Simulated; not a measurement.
Results of a calculation; reference values are marked as such.
Species: the oxygen ion O4+. Configuration: 1s1.75 2s2 3s0.25 (fractional occupations, a model configuration).

Code: a radial shooting solver on a logarithmic mesh with Libxc functionals. Model: non-relativistic Kohn-Sham, exchange-only r2SCAN, spin-polarised, spherical densities, point nucleus; open shells are filled with parallel spins first; meta-GGA in the generalised Kohn-Sham scheme.

Energy parts (Ry):
| part | energy |
|---|---|
| total | -125.47095 |
| kinetic | 125.47095 |
| electron-nucleus | -269.74629 |
| Hartree | 29.33501 |
| exchange | -10.53061 |

Orbitals (lengths in bohr, moments of r in powers of bohr; <r^-3> diverges for s and p1/2):
| orbital | occ. | eigenvalue (Ry) | <r^-3> | <r^4> |
|---|---|---|---|---|
| 1s up | 1 | -47.83909 | - | 0.006891 |
| 1s down | 0.75 | -47.24581 | - | 0.007040 |
| 2s up | 1 | -7.92875 | - | 1.602 |
| 2s down | 1 | -7.89390 | - | 1.612 |
| 2p up | 0 | -6.85015 | 10.62 | 1.398 |
| 2p down | 0 | -6.79944 | 10.28 | 1.394 |
| 3s up | 0.25 | -2.76175 | - | 61.04 |
| 3d up | 0 | -2.14508 | 0.3186 | 47.61 |

The highest occupied level is 3s up at -37.576 eV. The configuration is held as typed, so some empty levels lie below it. Spin moment in Bohr magnetons: 0.5. Virial ratio -V/T = 2.00000.

The calculation behind this needed 0.11 s (wall time) on one thread (processor not recorded).
